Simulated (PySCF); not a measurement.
Species: C4H11NSi.
Numbering: `[CH3:1][N:2]([SiH3:3])[CH:4]1[CH2:5][CH2:6]1` (hydrogens: H7, H8, H9 on C1; H10, H11, H12 on Si3; H13 on C4; H14, H15 on C5; H16, H17 on C6)

A linear-response calculation (PySCF, def2-SVPD basis, gas phase, vertical, core orbitals frozen in the response) gave these numbers; the functional is withheld.

Orbital energies (eV): HOMO-3 -10.89, HOMO-2 -10.15, HOMO-1 -9.63, HOMO -7.81, LUMO 1.31, LUMO+1 1.63, LUMO+2 1.83.

| state | E (eV) | f | main configurations (H = HOMO, L = LUMO) |
| --- | --- | --- | --- |
| S1 | 6.08 | 0.016 | H→L (63%), H→L+1 (28%) |
| S2 | 6.60 | 0.016 | H→L+2 (38%), H→L+1 (29%), H→L (23%) |
| S3 | 6.81 | 0.018 | H→L+2 (27%), H→L+1 (26%), H→L+4 (17%) |
| S4 | 6.99 | 0.033 | H→L+4 (70%), H→L+2 (11%), H→L+1 (9%) |
| S5 | 7.23 | 0.021 | H→L+5 (60%), H→L+3 (15%), H→L+2 (14%) |
| S6 | 7.29 | 0.024 | H→L+3 (64%), H→L+5 (13%), H→L+6 (11%) |

Triplets (Tamm–Dancoff): T1 5.88 eV, H→L+1 (43%), H→L (42%); T2 6.34 eV, H→L (46%), H→L+1 (24%), H→L+2 (18%); T3 6.65 eV, H→L+2 (38%), H→L+5 (22%), H→L+4 (13%); T4 6.78 eV, H→L+4 (65%), H→L+5 (20%).

Vertical ionisation energy by ΔSCF with the same functional: 8.41 eV. Mean static polarisability: 82.1 au.

Question: Which of these was used?
A. PBE
B. PBE0
C. HF
D. CAM-B3LYP

Answer: D. CAM-B3LYP is range-separated, 19% exact exchange at short range and 65% at long range (ω = 0.33 bohr⁻¹). In this run −ε(HOMO) = 7.81 eV differs from the ΔSCF value by -0.60 eV, and S1 differs from the orbital gap of 9.12 eV by -3.04 eV. The ratio −ε(HOMO)/IP is 0.93. Small neutral molecules mostly give 0.85 to 0.93 with CAM-B3LYP, 0.5 to 0.7 with PBE, 0.7 to 0.83 with PBE0; Hartree–Fock can't fall below 1, since the ion's relaxation only lowers the ΔSCF value.

Computed, not measured: TDDFT CAM-B3LYP/def2-SVPD, vertical, gas phase, core orbitals frozen in the response (PySCF). One conformer (not necessarily the lowest) at the PBE0-D3(BJ)/def2-SVP geometry, without solvent, vibrations or thermal averaging.

Shape of the structure used: `[CH3:1][N:2]([SiH3:3])[CH:4]1[CH2:5][CH2:6]1`: C1–N2–C4–C5 -74°.

Timing: the TDDFT CAM-B3LYP/def2-SVPD run behind this (17 atoms in its input) took 66 s of wall time on one thread (processor not recorded).
